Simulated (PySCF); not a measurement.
C₄H₆O₄Zn (SMILES CC1[O][Zn]2([O]C(C)=[O]->2)<-[O]=1), singlet, at a GFN2-xTB geometry (such geometries of metal compounds can be far from the true shape).

The PySCF input:
```python
from pyscf import gto, scf, dft

mol = gto.M(
    atom='''
Zn   -0.00213218   -0.00048230   -0.00043732
C     0.08934617    2.30448338   -2.97259434
C     0.06009732    1.38124227   -1.78941451
O    -0.46857821    0.24796281   -1.88649319
O     0.55172751    1.74434914   -0.69403404
H     0.96313590    2.94601111   -2.91637612
H     0.08149978    1.72611245   -3.89097181
H    -0.80395332    2.92537882   -2.93898522
C    -0.08766604   -2.30410334    2.97293894
C    -0.05001408   -1.37896146    1.79148265
O    -0.99391024   -0.57877535    1.58652740
O     0.91903789   -1.41166436    0.99569749
H     0.92365326   -2.51922243    3.30336872
H    -0.67811424   -1.86106568    3.76860234
H    -0.55905197   -3.23368843    2.65942406
''',
    basis='sto-3g',
    verbose=4,
)

mf = dft.RKS(mol)
mf.xc = 'bhandhlyp'
mf.kernel()
```

Q: Estimate the number of basis functions that BHANDHLYP/STO-3G in PySCF returns for this input.

A: 64

Q: What is the computed total energy (BHANDHLYP/STO-3G)?

A: -2209.2765 Eh

Q: Estimate the HOMO energy that BHANDHLYP/STO-3G returns for this input.

A: -1.10 eV

Q: Predict the HOMO-LUMO gap from BHANDHLYP/STO-3G.

A: 5.57 eV

Q: Predict the Mulliken (on the basis functions themselves) charges in atom order from BHANDHLYP/STO-3G.

A: Zn1 0.66, C2 -0.25, C3 0.27, O4 -0.32, O5 -0.32, H6 0.10, H7 0.10, H8 0.10, C9 -0.25, C10 0.27, O11 -0.32, O12 -0.32, H13 0.10, H14 0.10, H15 0.10
